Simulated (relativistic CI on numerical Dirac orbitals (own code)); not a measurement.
Electric-dipole lines of Md48+

Calculated at this level of theory: Dirac-Coulomb-Breit CI, separate exchange-only KLI orbitals for each configuration, QED by a radiative potential, unscaled Slater integrals (own radial code, finite nucleus).

Configuration list (outside the closed core [Ar] 3d10): 4s2 4p6 4d10 4f7, 4s2 4p6 4d9 4f8, 4s2 4p6 4d10 4f6 5s, 4s2 4p5 4d10 4f8, 4s2 4p6 4d10 4f6 5p, 4s2 4p6 4d10 4f5 5s2, 4s 4p6 4d10 4f8, 4s2 4p6 4d10 4f6 6s, 4p6 4d10 4f9, 4p6 4d10 4f7 5s2. Levels of other configurations are missing.

| λ vac (nm) | Lower | Upper | A (s⁻¹) | E lower (10³ cm⁻¹) | E upper (10³ cm⁻¹) |
| --- | --- | --- | --- | --- | --- |
| 2.9506 | 4s2 4p6 4d10 4f7 4D°_7/2 [1] | 4s2 4p6 4d9 4f8 4F_9/2 [396] | 3.07e+11 | 0.0 | 3389.1 |
| 2.9525 | 4s2 4p6 4d10 4f7 4D°_7/2 [1] | 4s2 4p6 4d9 4f8 2G_9/2 [393] | 1.05e+11 | 0.0 | 3387.0 |
| 2.9600 | 4s2 4p6 4d10 4f7 4D°_7/2 [1] | 4s2 4p6 4d9 4f8 4F_9/2 [387] | 2.43e+12 | 0.0 | 3378.4 |
| 3.0630 | 4s2 4p6 4d10 4f7 8S°_7/2 [2] | 4s2 4p6 4d9 4f8 4F_9/2 [396] | 1.53e+11 | 124.3 | 3389.1 |
| 3.0650 | 4s2 4p6 4d10 4f7 8S°_7/2 [2] | 4s2 4p6 4d9 4f8 2G_9/2 [393] | 4.59e+10 | 124.3 | 3387.0 |
| 3.0950 | 4s2 4p6 4d10 4f7 8S°_7/2 [2] | 4s2 4p6 4d9 4f8 4F_9/2 [374] | 2.93e+10 | 124.3 | 3355.3 |
| 3.1179 | 4s2 4p6 4d10 4f7 4H°_9/2 [4] | 4s2 4p6 4d9 4f8 4F_9/2 [396] | 3.61e+10 | 181.8 | 3389.1 |
| 3.1234 | 4s2 4p6 4d10 4f7 8S°_7/2 [2] | 4s2 4p6 4d9 4f8 4H_9/2 [358] | 5.99e+10 | 124.3 | 3326.0 |
| 3.1341 | 4s2 4p6 4d10 4f7 4H°_9/2 [4] | 4s2 4p6 4d9 4f8 6G_11/2 [384] | 4.27e+10 | 181.8 | 3372.6 |
| 3.1446 | 4s2 4p6 4d10 4f7 4H°_9/2 [4] | 4s2 4p6 4d9 4f8 6G_11/2 [379] | 6.32e+10 | 181.8 | 3361.9 |
| 3.1464 | 4s2 4p6 4d10 4f7 4D°_7/2 [1] | 4s2 4p6 4d9 4f8 4F_9/2 [334] | 1.18e+11 | 0.0 | 3178.2 |
| 3.1472 | 4s2 4p6 4d10 4f7 8S°_7/2 [2] | 4s2 4p6 4d9 4f8 4G_9/2 [350] | 5.26e+10 | 124.3 | 3301.7 |
| 3.1490 | 4s2 4p6 4d10 4f7 4D°_7/2 [6] | 4s2 4p6 4d9 4f8 4F_9/2 [396] | 8.86e+10 | 213.5 | 3389.1 |
| 3.1493 | 4s2 4p6 4d10 4f7 4K°_17/2 [5] | 4s2 4p6 4d9 4f8 4L_19/2 [382] | 2.74e+10 | 195.6 | 3370.9 |
| 3.1570 | 4s2 4p6 4d10 4f7 4D°_5/2 [3] | 4s2 4p6 4d9 4f8 4F_7/2 [367] | 5.02e+10 | 181.2 | 3348.7 |
| 3.1694 | 4s2 4p6 4d10 4f7 4K°_17/2 [5] | 4s2 4p6 4d9 4f8 4L_19/2 [370] | 2.46e+10 | 195.6 | 3350.8 |
| 3.1740 | 4s2 4p6 4d10 4f7 2I°_13/2 [8] | 4s2 4p6 4d9 4f8 4I_15/2 [383] | 3.66e+10 | 221.8 | 3372.4 |
| 3.1753 | 4s2 4p6 4d10 4f7 4H°_9/2 [4] | 4s2 4p6 4d9 4f8 6F_11/2 [361] | 3.86e+10 | 181.8 | 3331.1 |
| 3.1932 | 4s2 4p6 4d10 4f7 4H°_11/2 [12] | 4s2 4p6 4d9 4f8 4H_13/2 [400] | 3.50e+10 | 265.3 | 3396.9 |
| 3.2009 | 4s2 4p6 4d10 4f7 4H°_11/2 [12] | 4s2 4p6 4d9 4f8 2I_13/2 [397] | 5.26e+10 | 265.3 | 3389.4 |

Terms are leading LS components. Brackets give the number of a level in order of energy, since labels repeat. The list gives strong lines, with weight on those to low levels, without lines whose two gauges differ by over a factor of 2.5, among the lowest 400 of 8893 levels, so that lines to higher ones, which can be the strongest, are missing. Levels whose partners in the same complex of configurations lie outside the list can be far off, and so can their lines. Rates are taken at the computed energies, electric ones in the length gauge.

At this charge energies of transitions that change n are usually good to better than 1 %, and those within a shell (Δn = 0) to a few per cent.

LS names give the leading component of a level, which can be under half, so a name can repeat, a term be missing and a line seem to break the LS rules.

Time and hardware: the calculation behind this needed 12 s (wall time) on one thread (processor not recorded).
